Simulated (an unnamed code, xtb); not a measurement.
One start, two levels: C2H6Cl2Si (intended: SMILES [SiH3]CC(Cl)Cl), bond C2-C3 stretched by 0.9 A.

```xyz
11

Si     0.5602    -1.3184     0.9860
C      0.3825     0.5309     0.6746
C     -0.7872     1.0890    -1.3862
Cl    -2.4660     0.4808    -1.3852
Cl     0.0752     0.4822    -2.8272
H      1.3219    -1.9411    -0.1067
H      1.2785    -1.5271     2.2516
H     -0.7679    -1.9423     1.0792
H     -0.1615     0.9751     1.5349
H      1.3996     0.9759     0.6491
H     -0.8353     2.1952    -1.4701
```
Charge 0, spin multiplicity 1.

With GFN2-xTB in xtb the first stationary point (probably a shallow saddle point (28i cm⁻¹; another run reaches a lower structure with the same bonds); Cs, probably held by the symmetry of the start) lies 80.8 kcal/mol below the start; after following the imaginary mode down by a further 0.04 kcal/mol, the intended bonds are there; point group C1.

Question: What does PBE0/def2-TZVP, restricted in the unnamed code give from the same start?

Answer: The same connectivity: the first stationary point (very flat minimum (lowest mode 7i cm⁻¹; its symmetry is not resolved)) lies 75.7 kcal/mol below the start; the intended bonds are there; point group Cs.
Bonds (Å): Si1–C2 1.894, Si1–H6 1.483, Si1–H7 1.487, Si1–H8 1.483, C2–C3 1.510, C2–H9 1.095, C2–H10 1.095, C3–Cl4 1.780, C3–Cl5 1.780, C3–H11 1.087; angles (°): C2–Si1–H6 111.6, C2–Si1–H7 105.9, C2–Si1–H8 111.6, H6–Si1–H7 108.9, H6–Si1–H8 109.8, H7–Si1–H8 108.9, Si1–C2–C3 118.7, Si1–C2–H9 107.6, Si1–C2–H10 107.6, C3–C2–H9 107.8, C3–C2–H10 107.8, H9–C2–H10 106.8, C2–C3–Cl4 111.6, C2–C3–Cl5 111.6 (the first ones only). PBE0: Another start of this set ends 8.46 kcal/mol lower at this level (C[SiH2]C(Cl)Cl; Cs). Bonds are judged by distance (1.2 times the sum of covalent radii, 1.32 for bridging hydrogen, 1.5 where pieces are held stiffly; atoms across a flat four-ring of two O, N, S or halogen bridges, and doubly bridged s-block atoms, are not joined).
